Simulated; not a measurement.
Program: an electronic-structure code.

Input:

```yaml
crystal:
  periodic: [false, false, false]
  atoms:
    - { symbol: "N", position_ang: [-0.607189, 1.75352, -0.595935] }
    - { symbol: Si, position_ang: [-0.156589, 0.077047, -0.72744] }
    - { symbol: Si, position_ang: [1.138292, -0.521855, 1.146556] }
    - { symbol: S, position_ang: [-1.906049, -1.248646, -0.757702] }
    - { symbol: H, position_ang: [-1.121785, 2.065876, 0.231926] }
    - { symbol: H, position_ang: [-0.951766, 2.234517, -1.43131] }
    - { symbol: H, position_ang: [0.613644, -0.037106, -2.016488] }
    - { symbol: H, position_ang: [1.364142, -2.012207, 1.161968] }
    - { symbol: H, position_ang: [0.392717, -0.148925, 2.402096] }
    - { symbol: H, position_ang: [2.479257, 0.165257, 1.162574] }
    - { symbol: H, position_ang: [-1.179273, -2.384577, -0.555746] }
basis:
  gaussian: { orbitals: def2-SVP }
hamiltonian:
  xc: pbe
neb:
  order_check: false
  images: 7
  f_tol: 0.03
  max_iterations: 8
  max_displacement: 0.5
  optimiser: fire
  final_atoms:
    - { symbol: "N", position_ang: [-0.36700307, 1.9554144, -0.40390071] }
    - { symbol: Si, position_ang: [0.56977245, 0.600586, -0.98602] }
    - { symbol: Si, position_ang: [1.07482741, -0.28219598, 1.2174126] }
    - { symbol: S, position_ang: [-1.43779659, -1.60437866, -1.02116616] }
    - { symbol: H, position_ang: [-0.67949029, 2.14051526, 0.55432077] }
    - { symbol: H, position_ang: [-0.74702774, 2.64539555, -1.05858276] }
    - { symbol: H, position_ang: [-1.57435568, -1.51790882, -2.37401871] }
    - { symbol: H, position_ang: [1.16601761, -1.79406696, 1.2396494] }
    - { symbol: H, position_ang: [0.07372215, 0.10515153, 2.29071718] }
    - { symbol: H, position_ang: [2.42107888, 0.21344012, 1.69790505] }
    - { symbol: H, position_ang: [-0.43434413, -2.51905143, -1.13581766] }
  initial_path: idpp
  relax_end_points: true
```

Run as:

```bash
$ dft run input.yaml --threads 2 --pin off --max-ram 3072MiB --backend cpu --events-out ev --progress --plain --runs-dir out
```

Problem. What happens when this is run?

Solution. The input was rejected before any iteration.

```
Error: invalid value for `basis.gaussian`: such a run doesn't read neb.relax_end_points; remove what it names
```

Timing: the PBE/def2-SVP path search behind this (11 atoms in its input) lasted 0.04 s of wall time on 2 threads of Arm Neoverse N1. The host was shared, and the program was a development build.
